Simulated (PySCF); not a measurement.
These 4 structures share the formula C2H12Ge2Si. Level of theory: PBE0-D3(BJ)/def2-SVP geometry optimisation, gas phase (PySCF 2.14.0). One conformer each; no zero-point energy, no entropy. No frequencies were run at this level. Point groups hold within 0.08 Å.

Task: Rank from lowest to highest electronic energy at this level (kJ/mol).
A. `[CH3:1][CH2:2][SiH2:3][GeH2:4][GeH3:5]` with C1–C2–Si3–Ge4 60°, C2–Si3–Ge4–Ge5 41°
B. `[CH3:1][Ge@@H:2]([GeH3:3])[CH2:4][SiH3:5]` with C1–Ge2–C4–Si5 -58°
C. `[CH3:1][CH2:2][GeH2:3][GeH2:4][SiH3:5]` with C1–C2–Ge3–Ge4 57°, C2–Ge3–Ge4–Si5 43°
D. `[SiH3:1][CH2:2][GeH2:3][CH2:4][GeH3:5]` with Si1–C2–Ge3–C4 58°, C2–Ge3–C4–Ge5 56°

Result: A (0.0), B (8.4), C (12.0), D (53.2).

Neighbours about 10 kJ/mol apart or less (CC[SiH2][GeH2][GeH3] and [CH3][Ge@@H]([GeH3])[CH2][SiH3]; [CH3][Ge@@H]([GeH3])[CH2][SiH3] and C[CH2][GeH2][GeH2][SiH3]) can change places with a better method, another conformer or zero-point energy.

```json
{"SMILES": "CC[SiH2][GeH2][GeH3]", "E (Eh)": "-4525.53398", "E rel (kJ/mol)": "0.0", "dipole (D)": "0.95", "point group": "C1", "A, B, C (MHz)": "1834, 874.0, 681.9"}
{"SMILES": "[CH3][Ge@@H]([GeH3])[CH2][SiH3]", "E (Eh)": "-4525.53077", "E rel (kJ/mol)": "8.4", "dipole (D)": "1.04", "point group": "C1", "A, B, C (MHz)": "1826, 945.8, 738.0"}
{"SMILES": "C[CH2][GeH2][GeH2][SiH3]", "E (Eh)": "-4525.52939", "E rel (kJ/mol)": "12.0", "dipole (D)": "0.90", "point group": "C1", "A, B, C (MHz)": "1957, 937.9, 756.8"}
{"SMILES": "[SiH3][CH2][GeH2][CH2][GeH3]", "E (Eh)": "-4525.51373", "E rel (kJ/mol)": "53.2", "dipole (D)": "0.39", "point group": "C1", "A, B, C (MHz)": "1849, 791.0, 609.4"}
```

Task: How do the relative energies change in single points at PBE0/pcSseg-1 (no added dispersion term) on the same geometries?

Result: 
| SMILES | PBE0-D3(BJ)/def2-SVP (kJ/mol) | PBE0/pcSseg-1 (kJ/mol) | shift |
| --- | --- | --- | --- |
| CC[SiH2][GeH2][GeH3] | 0.0 | 0.0 | 0.0 |
| [CH3][Ge@@H]([GeH3])[CH2][SiH3] | 8.4 | 5.7 | -2.7 |
| C[CH2][GeH2][GeH2][SiH3] | 12.0 | 10.6 | -1.4 |
| [SiH3][CH2][GeH2][CH2][GeH3] | 53.2 | 50.7 | -2.5 |

Each column counts from its own lowest isomer. The order is unchanged; the largest shift is 2.7 kJ/mol.

Wall time of the runs with 17 atoms in the input: PBE0/pcSseg-1 NMR shielding (4 runs), 29 to 37 s each; PBE0-D3(BJ)/def2-SVP geometry optimisation (4 runs), 64 s to 1.8 min each. They ran on one thread of Intel Xeon 6975P-C (where recorded). This isn't a like-for-like benchmark. Some hosts were shared, so the times are rough.
